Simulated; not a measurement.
Reactions of C3H9ClGe, SMILES `[CH3][Ge]([CH3])([CH3])[Cl]`.

Calculated with an electronic-structure code (gas phase, PBE0-D4/def2-TZVP geometries, no zero-point term in ΔE). CBS: MP2 limit from def2 TZ/QZ plus the TZ coupled-cluster correction, frozen cores. For Ge outer-core shells are correlated without core-valence functions, which leaves a few kJ/mol of doubt a bond. Scalar relativity is left out up to krypton. One conformer a species, not always the lowest.

Question: Order these by ΔE at CCSD(T)/CBS, lowest first. (An estimate is asked.)
A. `[CH3][Ge]([CH3])([CH3])[Cl]` + `NC([SiH3])S` → `CNC([SiH3])S` + `[CH3][GeH]([CH3])[Cl]`
B. `[CH3][Ge]([CH3])([CH3])[Cl]` + `F[C]1=[CH][AlH]1` → `[CH3][Al]1[CH]=[C]1F` + `[CH3][GeH]([CH3])[Cl]`
C. `[CH3][Ge]([CH3])([CH3])[Cl]` + `O=COCO` → `COCOC=O` + `[CH3][GeH]([CH3])[Cl]`

Answer: B (-7.7 kJ/mol), A (+69.1 kJ/mol), C (+97.1 kJ/mol).

Largest T1 diagnostic: 0.015, for `O=COCO`.

Wall-clock times of runs on species here: PBE0-D4/def2-TZVP vibrational analysis (6 runs), 40 s to 4.2 min each. They ran on 2 to 4 threads of various AMD EPYC, Arm Neoverse and Intel Xeon processors (where recorded), plus one NVIDIA H100 GPU for one of the runs. Some shared hosts and GPUs; development build.
